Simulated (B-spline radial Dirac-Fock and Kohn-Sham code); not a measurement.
# How the binding energies of Th⁺ add up

System: Th⁺ in the configuration 1s2 2s2 2p6 3s2 3p6 3d10 4s2 4p6 4d10 4f14 5s2 5p6 5d10 6s2 6p6 6d1 7s2, inside a Watson sphere of charge -1 and radius 2.2 Å (a model of the Madelung potential; inside it an electron's potential energy is raised by 6.5 eV); nuclear rms radius 5.7848 fm (A = 232).

The run's input, task.json:

```json
{"items": [{
  "Z": 90,
  "q": 1,
  "cfg": [[1, 0, 2], [2, 0, 2], [2, 1, 6], [3, 0, 2], [3, 1, 6], [3, 2, 10], [4, 0, 2], [4, 1, 6], [4, 2, 10], [4, 3, 14], [5, 0, 2], [5, 1, 6], [5, 2, 10], [6, 0, 2], [6, 1, 6], [6, 2, 1], [7, 0, 2]],
  "A": 232,
  "rrms": 5.7848,
  "watson": [-1, 2.2],
  "do": ["binding"]
}]}
```

Launch: `python xray_run.py task.json out`

The computed values come from a radial atomic solver: multi-electron Dirac-Fock with separately optimised hole states, Breit and Lamb-shift corrections added in first order. Electron correlation is not included. Energies are counted from the vacuum level.

All terms are in eV, carry their sign (relaxation lowers the binding energy) and add up to the binding energy; ⟨r⟩ is the mean radius of the orbital in the initial state.

```
subshell  −ε (Koopmans)  relaxation    Breit  self-energy  vacuum polarisation  binding energy  ⟨r⟩ (bohr)
       K       110437.3     -102.67  -444.45      -312.31                75.52        109653.4       0.014
      L1        20643.2      -61.39   -54.38       -50.24                11.66         20488.8       0.058
      L2        19863.5      -67.09   -90.02        -3.81                 1.24         19703.8       0.048
      L3        16426.4      -61.40   -48.90        -4.50                -0.36         16311.2       0.057
      M1         5256.7      -34.49   -10.54       -11.76                 2.71          5202.6       0.152
      M2         4903.7      -36.04   -17.92        -1.16                 0.31          4848.9       0.143
      M3         4108.0      -32.92    -9.00        -1.15                -0.12          4064.8       0.161
      M4         3547.8      -36.56    -7.79         0.81                -0.13          3504.2       0.139
      M5         3385.9      -35.52    -5.07         0.39                -0.12          3345.5       0.144
      N1         1367.7      -15.70    -2.29        -3.07                 0.71          1347.4       0.331
      N2         1208.7      -15.84    -4.05        -0.22                 0.07          1188.7       0.330
      N3         1001.0      -14.21    -1.69        -0.22                -0.04           984.8       0.365
      N4          745.4      -14.43    -1.17         0.26                -0.04           730.0       0.363
      N5          706.7      -13.94    -0.53         0.16                -0.04           692.4       0.374
      N6          370.2      -14.61     0.14         0.23                -0.03           355.9       0.367
      N7          360.4      -14.35     0.42         0.19                -0.03           346.7       0.372
      O1          316.6       -6.24    -0.42        -0.70                 0.16           309.4       0.702
      O2          253.5       -6.03    -0.77         0.00                 0.01           246.8       0.733
      O3          206.1       -5.36    -0.23         0.00                -0.02           200.5       0.808
      O4          110.1       -4.79    -0.06         0.09                -0.02           105.4       0.914
      O5          103.0       -4.60     0.05         0.07                -0.02           98.49       0.941
      P1          57.94       -1.99    -0.06        -0.13                 0.03           55.80       1.552
      P2          37.35       -1.86    -0.11         0.02                 0.00           35.39       1.718
      P3          28.61       -1.53    -0.02         0.02                -0.01           27.08       1.925
    P4,5           6.86       -0.65     0.01         0.02                 0.00            6.23       2.941
      Q1           5.75       -0.22    -0.01        -0.01                 0.00            5.51       4.184
```

For the deepest level, K (1s), the Breit terms make up -0.405 % of the binding energy, QED -0.216 % and orbital relaxation -0.094 %.

Spin-orbit splittings: 2p 3392.6 eV, 3p 784.1 eV, 3d 158.6 eV, 4p 203.8 eV, 4d 37.68 eV, 4f 9.24 eV, 5p 46.27 eV, 5d 6.87 eV.
